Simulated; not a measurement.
All-electron atom: Rf in [Rn] 5f14 6d1 7s2 7p1 (not the ground configuration).

Method: scalar-relativistic Kohn-Sham, PBEsol, spin-unpolarised, spherical densities, finite nucleus; Fermi nuclear charge, rms radius 5.95 fm (estimated from 0.836 A^(1/3) + 0.57 fm); computed with a radial shooting solver on a logarithmic mesh with Libxc functionals.

Energy parts (hartree):
part                       energy
total                 -38452.1145
kinetic                48084.7882
electron-nucleus      -99973.7526
Hartree                14020.7033
exchange-correlation    -583.8535

Orbitals (lengths in bohr, moments of r in powers of bohr):
orbital  occ.  eigenvalue (hartree)      <r^2>       <r^4>   <1/r>
1s          2             -5791.669  0.0001812   9.873e-08   156.2
2s          2             -1138.225   0.002661  0.00001263   36.91
2p          6             -897.1165   0.002577  0.00001338   28.35
3s          2             -298.3448    0.01714   0.0004452   13.39
3p          6             -233.1870    0.01950   0.0005951   11.04
3d         10             -187.1283    0.01646   0.0004699   10.07
4s          2             -81.36058    0.07721    0.008493   5.874
4p          6             -60.19470    0.09391     0.01276   4.962
4d         10             -42.64369     0.1013     0.01557   4.466
4f         14             -25.35545    0.09407     0.01513   4.123
5s          2             -19.34898     0.3083      0.1324   2.746
5p          6             -12.46637     0.4037      0.2310   2.304
5d         10              -6.33170     0.5375      0.4317   1.943
6s          2              -2.94558      1.452       3.027   1.173
6p          6              -1.33296      2.377       8.547  0.8921
5f         14              -0.74934      1.064       2.281   1.408
7s          2              -0.27088      11.20       194.8  0.3987
6d          1              -0.15086      7.939       126.6  0.5059
7p          1              -0.07484      27.50        1279  0.2543

The highest occupied level is 7p at -2.036 eV. The density falls to 0.001 e/bohr^3 at r = 5.23 bohr.

Cost: the calculation behind this took 0.16 s (wall time) on one thread (processor not recorded).
